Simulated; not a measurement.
All-electron atom: Mt I in [Hg] 5f14 6p(up 3, down 3) 6d7 7s2 (a chosen configuration; the ground configuration is not known). Calculated with a radial shooting solver on a logarithmic mesh with Libxc functionals: scalar-relativistic Kohn-Sham, PBE, spin-polarised, spherical densities, point nucleus; open shells are filled with parallel spins first (spin-orbit coupling, left out, can overturn this in heavy ions).

Normalised radial functions P(r) = r R(r), r in bohr:

r,5f down
0.002216,0.0000
0.003027,0.0000
0.004135,0.0000
0.005649,0.0001
0.00778,0.0002
0.01063,0.0006
0.01452,0.0018
0.01984,0.0051
0.0271,0.0143
0.03702,0.0375
0.05099,0.0930
0.06965,0.2029
0.09516,0.3846
0.13,0.6014
0.1776,0.7111
0.2426,0.4986
0.3341,-0.1372
0.4565,-0.8805
0.6236,-1.2576
0.852,-1.0907
1.164,-0.6523
1.603,-0.2679
2.19,-0.0776
2.992,-0.0146
4.087,-0.0016
5.583,-0.0001
7.628,0.0000

5f down: eigenvalue -49.616 eV, 1 radial node at r = 0.316 bohr, <r> = 0.774 bohr, 90 % of the charge inside 1.18 bohr.

The calculation behind this took 0.5 s of wall time on one thread (processor not recorded).
